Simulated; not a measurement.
Values are calculated unless marked as measured or tabulated.
How relativity changes the ionisation of the nobelium ion No2+ ([Rn] 5f14) to No3+ ([Rn] 5f13). Spin-unpolarised spherical Kohn-Sham, PBEsol, point nucleus unless stated (finite: rms radius 5.8989 fm), a radial shooting solver on a logarithmic mesh with Libxc functionals. A level marked "c x" has the speed of light scaled by that factor and shares open shells by 2j + 1; other Dirac levels either fill j = l - 1/2 first or share by 2j + 1.

level                               E(No2+) (hartree)  E(No3+) (hartree)  IE (eV)   HOMO  <r> HOMO (bohr)
non-rel.                                  -32788.1154        -32786.7455   37.277     5f           0.9694
scalar-rel.                               -36583.3422        -36582.2861   28.738     5f            1.048
scalar-rel., finite nucleus               -36532.5721        -36531.5153   28.759     5f            1.047
Dirac, 2j+1 shares                        -36802.7649        -36801.7230   28.350  5f7/2            1.072
Dirac, low j first                        -36802.7649        -36801.7619   27.294  5f7/2            1.072
Dirac, 2j+1 shares, finite nucleus        -36750.4868        -36749.4441   28.376  5f7/2            1.072
Dirac, c x 5                              -32904.4070        -32903.0505   36.912  5f7/2           0.9725
Dirac, c x 10                             -32816.9672        -32815.6006   37.186  5f7/2           0.9702

NIST Atomic Spectra Database: 25.8 eV (semi-empirical). The relativistic part of the total energy of No2+ is -3962 hartree (Dirac, 2j+1 shares, finite nucleus), 12 % of the non-relativistic value. Spin polarisation and multiplet splitting of open shells are left out at every level.

Beside tabulated values, note that relativity, absent from the non-relativistic runs, is large for the heavy elements, and spin-unpolarised runs miss the spin-polarisation part of the exchange energy of open shells, and scalar-relativistic runs lack spin-orbit coupling.

Timing: 16 timed runs behind this needed 0.13 to 0.21 s of wall time each (median 0.2 s), on one thread (processor not recorded).
